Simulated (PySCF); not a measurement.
A species of formula C3H11NSi2 has this rotational fingerprint, computed with PySCF 2.14.0, PBE0-D3(BJ)/def2-SVP geometry optimisation, gas phase:

```
Rotational constants : A = 3087, B = 1277, C = 1115 MHz
Dipole components    : |μa| = 0.55 D, |μb| = 1.36 D, |μc| = 0.10 D
Inertial defect      : -105.99 u·Å²
κ                    : -0.84
```

**Question.** Which candidate fits, each taken in the one conformer that was computed?
A. `[NH2:1][CH2:2][SiH:3]1[CH2:4][SiH2:5][CH2:6]1` with H–N1–C2–Si3 170° and -72°, N1–C2–Si3–C4 -54°, C2–Si3–C4–Si5 105°, Si3–C4–Si5–C6 8°, C4–Si5–C6–Si3 -8°, C2–Si3–C6–Si5 -104°
B. `[CH3:1][NH:2][SiH2:3]/[CH:4]=[CH:5]/[SiH3:6]` with C1–N2–Si3–C4 160°, N2–Si3–C4–C5 124°
C. `[CH2:1]=[CH:2][CH2:3][Si@H:4]([NH2:5])[SiH3:6]` with C1–C2–C3–Si4 -110°, C2–C3–Si4–N5 53°, C3–Si4–N5–H 40° and -171°

**Answer.** C. It is C=CC[Si@H](N)[SiH3], an asymmetric top, point group C1. The candidates at the same level (rigid rotor, commonest isotopes):

| SMILES | A (MHz) | B (MHz) | C (MHz) | μa (D) | μb (D) | μc (D) | Δ (u·Å²) | point group | rotor |
| --- | --- | --- | --- | --- | --- | --- | --- | --- | --- |
| NC[SiH]1C[SiH2]C1 | 3409 | 1693 | 1582 | 1.71 | 0.26 | 0.66 | -127.30 | – | asymmetric top |
| C=CC[Si@H](N)[SiH3] | 3087 | 1277 | 1115 | 0.55 | 1.36 | 0.10 | -105.99 | C1 | asymmetric top |
| CN[SiH2]/C=C/[SiH3] | 8951 | 682.8 | 658.1 | 0.85 | 0.85 | 0.46 | -28.71 | C1 | near-prolate asymmetric top |

`NC[SiH]1C[SiH2]C1` has C 42 % too high; `CN[SiH2]/C=C/[SiH3]` has A 190 % too high. No structure here is proved a minimum.

Cost: 3 timed runs behind this (PBE0-D3(BJ)/def2-SVP geometry optimisation; inputs of 17 atoms) took 1.8 to 3 min of wall time each, on one thread of Arm Neoverse N1 or Arm Neoverse V1 (where recorded). Some hosts were shared with other jobs, which can slow a run.
